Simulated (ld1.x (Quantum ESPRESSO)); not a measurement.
# N ultrasoft: all-electron and pseudo phase curves

- Element: N (Z = 7)
- Generator: ld1.x (Quantum ESPRESSO) 7.5
- Type: ultrasoft
- Functional: BLYP
- Relativity: non-relativistic
- Frozen core: [He]
- Valence charge: 5
- Reference configuration: 2s2 2p2.75 (charge +0.25)
- Partial waves: 2s (bound): rcut 0.75, rcutus 1.00 bohr; 2s channel at -0.75 Ry: rcut 0.75, rcutus 1.00 bohr; 2p (bound): rcut 1.80, rcutus 2.40 bohr; 2p channel at 2 Ry: rcut 1.80, rcutus 2.40 bohr
- Local potential: all-electron potential smoothed inside 1.45 bohr (lloc = -2)
- Core correction: none
- Augmentation charge: PSQ, radius 0.55 bohr

The phase is arctan(r·u′/u) with u = r·R(r), unwrapped; energies in Ry, scanned from -4 to 5 Ry. A pole is an energy at which the radial function vanishes at the test radius. The pseudo phase is shifted by a multiple of π to meet the all-electron one at the reference energy, and phase errors are pseudo minus all-electron; the curves can meet again beyond the range given. Levels narrower than the energy grid can be missing from the lists of poles.

```tsv
channel	radius (bohr)	reference energy (Ry)	poles, all-electron	poles, pseudo	unbroken range about the reference energy with phases within 0.05 rad	phase error 1 Ry above the reference energy (rad)
s	2.61	-1.59	-1.41, 3.98	-1.41, 3.98	the whole range	-0.000
p	2.61	-0.74	-0.50, 4.03	-0.51, 3.92	the whole range	-0.004
```

Phases in the s channel:

| E (Ry) | all-electron | pseudo |
| --- | --- | --- |
| -4.00 | 1.357 | 1.357 |
| -3.52 | 1.337 | 1.337 |
| -3.04 | 1.308 | 1.308 |
| -2.56 | 1.257 | 1.257 |
| -2.08 | 1.117 | 1.117 |
| -1.60 | -1.155 | -1.155 |
| -1.12 | -1.727 | -1.727 |
| -0.64 | -1.844 | -1.844 |
| -0.16 | -1.956 | -1.956 |
| 0.32 | -2.140 | -2.140 |
| 0.80 | -2.576 | -2.576 |
| 1.28 | -3.557 | -3.557 |
| 1.76 | -4.205 | -4.205 |
| 2.24 | -4.448 | -4.448 |
| 2.72 | -4.566 | -4.566 |
| 3.20 | -4.636 | -4.636 |
| 3.68 | -4.687 | -4.687 |
| 4.16 | -4.727 | -4.727 |
| 4.64 | -4.763 | -4.763 |

The run behind this took 3.9 s on one thread (processor not recorded).
